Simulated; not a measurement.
The numbers below are computed, except where a source is named.
U55+, 37 electrons, occupied as [Kr] 4d1 (the NIST ground configuration).

Code: a radial shooting solver on a logarithmic mesh with Libxc functionals. Model: scalar-relativistic Kohn-Sham, r2SCAN, spin-polarised, spherical densities, finite nucleus; open shells are filled with parallel spins first (spin-orbit coupling, left out, can overturn this in heavy ions); meta-GGA in the generalised Kohn-Sham scheme; Fermi nuclear charge, rms radius 5.8571 fm.

Energy parts (hartree):
| part | energy |
|---|---|
| total | -25634.1556 |
| kinetic | 30498.5363 |
| electron-nucleus | -60491.5344 |
| Hartree | 4707.7650 |
| exchange-correlation | -348.9225 |

Orbitals (lengths in bohr, moments of r in powers of bohr):
orbital,occ.,eigenvalue (hartree),<r>,<1/r>,<r^2>
1s up,1,-4376.418,0.01366,122.6,0.0002620
1s down,1,-4376.418,0.01366,122.6,0.0002620
2s up,1,-910.0365,0.05727,28.94,0.003904
2s down,1,-909.9480,0.05726,28.94,0.003904
2p up,3,-775.3126,0.05333,24.18,0.003487
2p down,3,-775.2384,0.05333,24.18,0.003487
3s up,1,-309.1999,0.1459,10.83,0.02436
3s down,1,-309.1718,0.1459,10.83,0.02436
3p up,3,-271.3145,0.1494,9.496,0.02586
3p down,3,-271.2786,0.1493,9.497,0.02585
3d up,5,-239.4129,0.1354,8.798,0.02131
3d down,5,-239.3443,0.1354,8.798,0.02130
4s up,1,-145.7238,0.2927,5.203,0.09634
4s down,1,-145.5068,0.2927,5.202,0.09638
4p up,3,-131.7153,0.3058,4.704,0.1059
4p down,3,-131.5020,0.3059,4.703,0.1059
4d up,1,-118.9198,0.3028,4.387,0.1049
4d down,0,-118.7023,0.3028,4.387,0.1049

The highest occupied level is 4d up at -3236.0 eV. Spin moment in Bohr magnetons: 1. The electron density at the nucleus is 6.767e+06 e/bohr^3 (large components only). The density falls to 0.001 e/bohr^3 at r = 0.81 bohr.

The run behind this took 0.15 s of wall time on one thread (processor not recorded).
